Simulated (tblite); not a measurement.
A geometry optimisation, step by step.

Species: C2H11NSSi3.
Atom-mapped SMILES: `[H]/[N:1]=[CH:2]\[CH2:3][S:4][SiH2:5][SiH2:6][SiH3:7]` (hydrogens: H8 on N1; H9 on C2; H10, H11 on C3; H12, H13 on Si5; H14, H15 on Si6; H16, H17, H18 on Si7)

Computed with GFN2-xTB (tblite), gas phase: L-BFGS steps from a force-field or distance-geometry start until the largest atomic force falls under 0.01 eV/Å. 8 of its 164 geometries are shown.

Step 0: E = -576.4797 eV, largest atomic force 2.618 eV/Å
```
atom  x, y, z in Å  |  force x, y, z in eV/Å
N1     -2.969   -1.687    0.960   -0.240   1.138   2.124
C2     -2.829   -0.421    0.953   -0.333  -2.493  -0.727
C3     -2.603    0.298   -0.334   -0.180   1.269   0.481
S4     -1.584   -0.748   -1.393    0.016  -0.278  -0.958
Si5     0.391   -0.968   -0.551   -0.626  -0.796   0.360
Si6     1.540    0.812   -1.213   -0.334   1.255  -0.533
Si7     3.634    0.833   -0.443    1.134   0.508   0.508
H8     -2.971   -2.299    0.151    0.152   0.819  -0.334
H9     -2.835    0.143    1.899   -0.068  -0.478  -0.498
H10    -2.136    1.277   -0.100   -0.119  -0.322  -0.575
H11    -3.572    0.451   -0.873    0.804  -0.071   0.312
H12     0.252   -1.014    0.891   -0.138  -0.213   0.226
H13     0.938   -2.217   -1.079   -0.317  -0.028   0.077
H14     1.510    0.854   -2.684   -0.087   0.237   0.041
H15     0.868    2.021   -0.641    0.066  -0.166  -0.377
H16     4.193   -0.506   -0.260    0.078   0.055   0.029
H17     4.444    1.599   -1.399    0.126  -0.148   0.141
H18     3.720    1.577    0.841    0.067  -0.287  -0.295
```

Step 23: E = -577.0905 eV, largest atomic force 0.087 eV/Å
```
atom  x, y, z in Å  |  force x, y, z in eV/Å
N1     -3.041   -1.717    1.140    0.005   0.048  -0.006
C2     -2.850   -0.495    0.963    0.031   0.019  -0.048
C3     -2.539    0.215   -0.330    0.017  -0.013   0.015
S4     -1.668   -0.865   -1.524   -0.027   0.042   0.071
Si5     0.288   -0.958   -0.590   -0.005  -0.004  -0.010
Si6     1.548    0.903   -1.200   -0.049  -0.021  -0.034
Si7     3.730    0.918   -0.441    0.008   0.011   0.008
H8     -2.958   -2.281    0.290    0.001   0.008   0.024
H9     -2.913    0.148    1.840   -0.044  -0.010  -0.070
H10    -1.954    1.122   -0.163   -0.005  -0.069  -0.012
H11    -3.474    0.493   -0.826    0.042  -0.024   0.055
H12    -0.009   -1.091    0.838    0.016  -0.003  -0.031
H13     0.755   -2.251   -1.078    0.001   0.030   0.003
H14     1.497    1.004   -2.669    0.011   0.018   0.003
H15     0.839    2.125   -0.769   -0.001  -0.004   0.015
H16     4.224   -0.450   -0.281    0.014  -0.043   0.024
H17     4.665    1.602   -1.330   -0.003   0.020  -0.056
H18     3.853    1.583    0.855   -0.013  -0.004   0.050
```

Step 47: E = -577.1054 eV, largest atomic force 0.076 eV/Å
```
atom  x, y, z in Å  |  force x, y, z in eV/Å
N1     -3.033   -1.673    1.210   -0.031  -0.005   0.025
C2     -2.907   -0.457    0.959   -0.025  -0.031  -0.001
C3     -2.497    0.196   -0.330    0.013   0.036  -0.031
S4     -1.703   -0.959   -1.498    0.005   0.015  -0.020
Si5     0.291   -0.988   -0.664    0.073   0.012   0.017
Si6     1.522    0.910   -1.211    0.011  -0.048  -0.035
Si7     3.699    0.895   -0.424   -0.054   0.015  -0.034
H8     -2.823   -2.287    0.421    0.039  -0.014  -0.005
H9     -3.132    0.243    1.760   -0.005   0.021   0.033
H10    -1.832    1.039   -0.139    0.029   0.018  -0.033
H11    -3.387    0.570   -0.840   -0.031   0.004   0.006
H12     0.067   -1.137    0.774   -0.008  -0.024   0.023
H13     0.785   -2.259   -1.179   -0.004  -0.003  -0.022
H14     1.497    1.125   -2.668   -0.012  -0.038   0.006
H15     0.811    2.103   -0.720   -0.038   0.038   0.050
H16     4.217   -0.463   -0.259   -0.015  -0.039   0.002
H17     4.598    1.589   -1.342    0.050   0.026  -0.018
H18     3.817    1.559    0.872    0.003   0.016   0.036
```

Step 70: E = -577.1145 eV, largest atomic force 0.028 eV/Å
```
atom  x, y, z in Å  |  force x, y, z in eV/Å
N1     -2.996   -1.621    1.255    0.016   0.012   0.016
C2     -2.938   -0.413    0.944   -0.004  -0.005  -0.018
C3     -2.467    0.210   -0.340    0.014   0.002  -0.022
S4     -1.686   -0.979   -1.484    0.011  -0.011   0.007
Si5     0.322   -1.034   -0.675   -0.027   0.002  -0.006
Si6     1.489    0.909   -1.194    0.006  -0.015   0.022
Si7     3.671    0.903   -0.427    0.002  -0.004  -0.001
H8     -2.668   -2.257    0.525   -0.001  -0.007  -0.012
H9     -3.284    0.309    1.680    0.001   0.003   0.020
H10    -1.772    1.027   -0.138    0.001   0.007  -0.013
H11    -3.329    0.617   -0.873   -0.006   0.003   0.006
H12     0.129   -1.278    0.756    0.006  -0.009   0.001
H13     0.814   -2.261   -1.288   -0.009  -0.002   0.003
H14     1.411    1.135   -2.646    0.009   0.000  -0.008
H15     0.754    2.071   -0.655   -0.010   0.013   0.017
H16     4.152   -0.473   -0.269    0.000   0.015  -0.004
H17     4.596    1.589   -1.328   -0.007  -0.003   0.004
H18     3.791    1.551    0.880   -0.001  -0.002  -0.010
```

Step 93: E = -577.1189 eV, largest atomic force 0.060 eV/Å
```
atom  x, y, z in Å  |  force x, y, z in eV/Å
N1     -2.905   -1.563    1.278    0.010   0.037  -0.018
C2     -2.875   -0.364    0.932   -0.055  -0.021  -0.013
C3     -2.465    0.219   -0.393    0.004  -0.003   0.023
S4     -1.696   -1.001   -1.509   -0.021   0.000  -0.021
Si5     0.300   -1.087   -0.676   -0.004  -0.022   0.010
Si6     1.456    0.880   -1.121   -0.006  -0.013  -0.025
Si7     3.655    0.909   -0.409    0.000   0.002  -0.003
H8     -2.602   -2.213    0.548   -0.009  -0.006   0.030
H9     -3.203    0.375    1.660    0.030  -0.013  -0.009
H10    -1.780    1.056   -0.246   -0.007   0.018  -0.021
H11    -3.355    0.587   -0.911    0.029  -0.010   0.019
H12     0.100   -1.384    0.745    0.019  -0.003  -0.027
H13     0.780   -2.294   -1.338    0.007   0.021   0.022
H14     1.368    1.147   -2.567   -0.010   0.012   0.014
H15     0.711    2.014   -0.538   -0.008   0.010   0.009
H16     4.168   -0.455   -0.270    0.011  -0.002   0.005
H17     4.524    1.613   -1.350    0.015  -0.002   0.003
H18     3.812    1.567    0.888   -0.004  -0.004   0.001
```

Step 116: E = -577.1240 eV, largest atomic force 0.270 eV/Å
```
atom  x, y, z in Å  |  force x, y, z in eV/Å
N1     -2.676   -1.262    1.442    0.007   0.162  -0.216
C2     -2.698   -0.147    0.872    0.033  -0.125   0.024
C3     -2.437    0.184   -0.576    0.012   0.010   0.077
S4     -1.728   -1.197   -1.542   -0.009   0.051   0.077
Si5     0.289   -1.262   -0.761    0.027  -0.018  -0.014
Si6     1.324    0.819   -0.926   -0.064   0.078   0.065
Si7     3.571    0.903   -0.384   -0.027   0.005  -0.025
H8     -2.456   -2.047    0.820   -0.033   0.082   0.061
H9     -2.941    0.719    1.489    0.024  -0.079  -0.077
H10    -1.780    1.056   -0.659   -0.054  -0.104   0.006
H11    -3.385    0.423   -1.064    0.016  -0.007   0.044
H12     0.176   -1.784    0.605    0.023   0.037  -0.054
H13     0.817   -2.333   -1.604   -0.003   0.053   0.035
H14     1.047    1.412   -2.251    0.009  -0.053   0.044
H15     0.603    1.749   -0.020    0.030  -0.066  -0.064
H16     4.157   -0.434   -0.269   -0.007  -0.016  -0.012
H17     4.368    1.647   -1.361   -0.024  -0.018   0.029
H18     3.739    1.560    0.912    0.041   0.009  -0.001
```

Step 140: E = -577.1369 eV, largest atomic force 0.018 eV/Å
```
atom  x, y, z in Å  |  force x, y, z in eV/Å
N1     -2.566   -1.054    1.494    0.007   0.002  -0.011
C2     -2.564   -0.012    0.805    0.004  -0.003  -0.005
C3     -2.419    0.132   -0.683   -0.007   0.003   0.003
S4     -1.727   -1.343   -1.508   -0.009  -0.001  -0.004
Si5     0.314   -1.321   -0.794    0.002   0.006   0.010
Si6     1.212    0.821   -0.740    0.002   0.004   0.008
Si7     3.491    0.893   -0.351   -0.010  -0.004  -0.015
H8     -2.452   -1.914    0.954    0.007  -0.003   0.000
H9     -2.697    0.930    1.331   -0.003   0.004   0.007
H10    -1.805    0.999   -0.932   -0.011  -0.010  -0.001
H11    -3.411    0.272   -1.119    0.010   0.008  -0.004
H12     0.300   -1.990    0.508   -0.008   0.006   0.000
H13     0.901   -2.244   -1.759    0.010   0.002   0.008
H14     0.854    1.525   -1.986    0.001   0.000  -0.006
H15     0.490    1.610    0.278    0.007  -0.014   0.008
H16     4.055   -0.459   -0.318   -0.002  -0.011   0.001
H17     4.209    1.635   -1.386    0.001   0.006   0.003
H18     3.807    1.526    0.929   -0.002   0.004  -0.002
```

Step 163: E = -577.1384 eV, largest atomic force 0.010 eV/Å
```
atom  x, y, z in Å  |  force x, y, z in eV/Å
N1     -2.481   -0.990    1.494   -0.002  -0.002   0.005
C2     -2.522    0.029    0.774   -0.003  -0.003   0.002
C3     -2.414    0.131   -0.720   -0.002  -0.002   0.000
S4     -1.734   -1.362   -1.521    0.009  -0.001  -0.003
Si5     0.304   -1.348   -0.796   -0.003   0.001  -0.002
Si6     1.178    0.800   -0.677    0.009  -0.005  -0.001
Si7     3.465    0.889   -0.353   -0.002  -0.002  -0.009
H8     -2.358   -1.864    0.978    0.002  -0.003  -0.001
H9     -2.668    0.984    1.276    0.000   0.002  -0.005
H10    -1.809    0.993   -1.008    0.003   0.003   0.002
H11    -3.415    0.258   -1.137   -0.007   0.001  -0.006
H12     0.283   -2.050    0.488    0.002  -0.002   0.007
H13     0.914   -2.244   -1.773   -0.006   0.006   0.003
H14     0.777    1.554   -1.879   -0.001   0.004   0.000
H15     0.472    1.521    0.400   -0.001   0.005   0.006
H16     4.040   -0.459   -0.337    0.000  -0.004   0.000
H17     4.150    1.641   -1.404   -0.001   0.001   0.000
H18     3.809    1.524    0.919    0.003   0.002   0.002
```

**Question.** Summarise the path.

**Answer.** The energy falls by 15.19 kcal/mol from step 0 to step 163; nine tenths of that is first reached at step 16. It rises by more than 0.2 meV at steps 116, 119 and 122. The largest force goes from 2.618 to 0.010 eV/Å. Among the bonds Si5–Si6 changes most, from 2.220 to 2.322 Å; the atoms move by 0.788 Å rms after alignment.

What follows is the cost of the whole relaxation. Time: 2.8 s of wall time. Hardware: one thread, Arm Neoverse N1 (aarch64), shared host with 64 logical CPUs at a one-minute load of 60.
